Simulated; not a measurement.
`CB[TeH]` + `NC=[Se]` → `CBNC=[Se]` + H₂Te at 298.15 K and 1 bar (ligand exchange at a B–Te bond).

Isolated molecules relaxed with PBE0-D4/def2-TZVP; ΔE leaves out vibrations. CBS: MP2 limit from def2 TZ/QZ plus the TZ coupled-cluster correction, frozen cores. def2 core potentials past Kr. For Se, Te outer-core shells are correlated without core-valence functions, which leaves a few kJ/mol of doubt a bond. Scalar relativity is left out up to krypton. Each species was taken in one conformer, which may not be the lowest.

| species | CCSD(T)/CBS energy (Eh) | H − E (kJ/mol) | S (J/(mol·K)) |
| --- | --- | --- | --- |
| `CB[TeH]` | -333.59211 | 162.9 | 310.4 |
| `NC=[Se]` | -2495.24969 | 126.5 | 277.0 |
| `CBNC=[Se]` | -2559.94708 | 240.6 | 345.3 |
| H₂Te | -268.91024 | 41.3 | 228.4 |

H − E and S are ideal-gas, rigid-rotor, harmonic terms from PBE0-D4/def2-TZVP, for one conformer and one mirror image of each species. 1 Eh = 2625.50 kJ/mol, R = 8.31446 J/(mol·K).

Q: By hand: ΔE, ΔH, ΔS and ΔG.

A: ΔE = (-2559.94708) + (-268.91024) − (-333.59211) − (-2495.24969) = -0.01552 Eh = -40.7 kJ/mol. Δ(H − E) = 240.6 + 41.3 − 162.9 − 126.5 = -7.5, so ΔH = -48.2 kJ/mol. ΔS = 345.3 + 228.4 − 310.4 − 277.0 = -13.7 J/(mol·K). ΔG = -48.2 − 298.15 × (-13.7)/1000 = -44.1 kJ/mol.

Q: By hand: the equilibrium constant, and the temperature at which ΔG would vanish if ΔH and ΔS stayed fixed.

A: log₁₀ K = −ΔG/(RT ln 10) = 7.7. ΔG = 0 at ΔH/ΔS = 3518 K, far beyond where these terms or the molecules hold.

The number of gas molecules stays the same, so ΔS is small and ΔH decides. A doubt of 5 kJ/mol in ΔE shifts log₁₀ K by 0.9 here. Other conformers and mirror images would add mixing entropy, several J/(mol·K) or more a flexible species. These are equilibria of isolated gas molecules and say nothing of rates. Largest T1 diagnostic: 0.017 (customary marks: 0.02 for closed shells, 0.045 for open ones).

Wall times of runs on species here (3 to 11 atoms): PBE0-D4/def2-TZVP relaxation (4 runs), 1.4 to 37 s each; PBE0-D4/def2-TZVP vibrational analysis (4 runs), 1.5 s to 7.5 min each. They ran on 2 to 4 threads of various Arm Neoverse and Intel Xeon processors (where recorded). Some hosts were shared with other jobs. The program was a development build.
